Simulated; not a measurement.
Reactions of CH7SSbSi (`[CH3][Sb]([SiH3])[SH]`).

Gas-phase electronic energies from the program, PBE0-D4/def2-TZVP geometries. CCSD(T)/CBS adds triple-zeta CCSD(T) − MP2 to the extrapolated MP2 energy (def2 sets, frozen cores). This one scheme is used for every species, atoms too. Functionals use def2-TZVPP. Open shells (•) are unrestricted, without spin–orbit coupling. Spin–orbit coupling would lower the free atoms: a little for C, S, Si. def2 core potentials past Kr. For Sb outer-core shells are correlated without core-valence functions, so the limit isn't a true one: a few kJ/mol of doubt a bond, and 10 to 20 or more in all where bonds break to atoms. One conformer a species, not always the lowest.

```csv
reaction,CCSD(T)/CBS(def2) (kcal/mol)
`[CH3][Sb]([SiH3])[SH]` + `NC([SiH3])S` → `NC([SiH3])S[SiH3]` + `[CH3][SbH][SH]`,-5.0
`[CH3][Sb]([SiH3])[SH]` + CH₄ → `[CH3][Sb]([CH3])[SiH3]` + H₂S,?
`[CH3][Sb]([SiH3])[SH]` + H₂ → `[CH3][SbH][SiH3]` + H₂S,8.5
`[CH3][Sb]([SiH3])[SH]` → `[CH3][SbH][SH]` + `[SiH2]`,65.5
`[CH3][Sb]([SiH3])[SH]` → C• + 7 H• + S• + Sb• + Si•,799.4
```

(1) Fill in the missing values. (An estimate is asked.)

Largest T1 diagnostic: 0.014, for `[SiH2]`.

Results:

(1) The program gave: `[CH3][Sb]([SiH3])[SH]` + CH₄ → `[CH3][Sb]([CH3])[SiH3]` + H₂S: +19.0 kcal/mol.

Wall times of runs on species here: CCSD(T)/def2-TZVPP single point (10 runs), 0.1 s to 9.3 min each. They ran on 2 to 4 threads of various AMD EPYC and Arm Neoverse processors (where recorded), plus one NVIDIA H100 GPU for one of the runs. Some shared hosts and GPUs; development build.
